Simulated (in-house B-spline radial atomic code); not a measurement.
## RPA and G0W0 on r2SCAN0: the moscovium ion Mc³⁺

Configuration [Rn] 5f14 6d10 7s2, mean-field start r2SCAN0. Computed with a B-spline radial code for spherical atoms: all electrons, scalar-relativistic (spin-free one-electron X2C), finite nucleus, each spin shell either full or empty, empty states to l = 9 with an (l + 1/2)⁻⁴ tail; G0W0 by contour deformation at full frequency.

The configuration is carried over from the isoelectronic series.

Without the two-electron picture change, the correlation of inner shells comes somewhat too large for so heavy an element.

Command:
```bash
python run_gw.py task.json out
```
Settings (radii: box in bohr, nucleus in fm):
```
Z                        115
electrons                112
configuration            [Rn] 5f14 6d10 7s2
hamiltonian              x2c
method                   r2scan0
lmax                     9
rms_radius               6.10357
spin_polarised           False
box_radius               14.14
intervals                67
ion_configuration        [Rn] 5f14 6d10 7s1
```

Cost of the run: 32 s on 1 thread of Arm Neoverse N1, with other jobs on the host.

Energies (hartree):

| term | value |
| --- | --- |
| mean-field total | -50562.11133 |
| Hartree-Fock functional on these orbitals | -50548.59768 |
| direct second order | -12.33 |
| second-order exchange | 2.9469 |
| SOSEX correction | 2.803 |

Task: What is the RPA correlation energy, and what remains with SOSEX?

Result: RPA gives -10.942 hartree (-2.66 eV per electron); RPA + SOSEX gives -8.1395, and the second-order doubles -9.3832 hartree (no singles). SOSEX takes back 26 % of the RPA value.

Quasi-particle levels (eV):

| level | occupied | mean field | Σx - vxc | Σc | QP weight | G0W0 |
| --- | --- | --- | --- | --- | --- | --- |
| 7s | yes | -44.50 | -2.41 | ? | ? | ? |
| 6d | yes | -49.88 | -4.55 | -0.47 | 0.949 | -54.90 |
| 7p | no | -24.592 | 3.44 | -1.26 | 0.973 | -22.414 |

G0W0 = mean field + (Σx - vxc) + Σc, with Σc (partial-wave tail included) taken at the quasi-particle energy. Only the outer levels were computed. Levels of low weight are left out.

Task: Where does G0W0 put 7s?

Result: At -48.84 eV, with Σc = -1.92 eV and a quasi-particle weight of 0.963.

Task: What does it cost to remove one electron (to [Rn] 5f14 6d10 7s1) by differences of total energies, each species on its own start (correlation terms add to the Hartree-Fock functional)?

Result: r2SCAN0 48.10 eV, Hartree-Fock functional 46.34 eV, + RPA 48.65 eV, + RPA + SOSEX 48.20 eV, + second order 49.75 eV.
